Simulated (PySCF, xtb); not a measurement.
CH3FSSe, SMILES S([Se]F)C.

GFN2-xTB in xtb at its own geometry gives an orbital gap of 2.87 eV and a dipole moment of 3.51 D.

The structure is a stationary point at PBE-D3(BJ)/def2-SVP. Other conformers were not sampled.

Problem. What does CAM-B3LYP/def2-TZVP (PySCF) give? (The exact figures need the calculation; the answer reports its results.)

Solution. gap 7.53 eV (levels -8.36 and -0.82 eV), dipole 2.98 D.
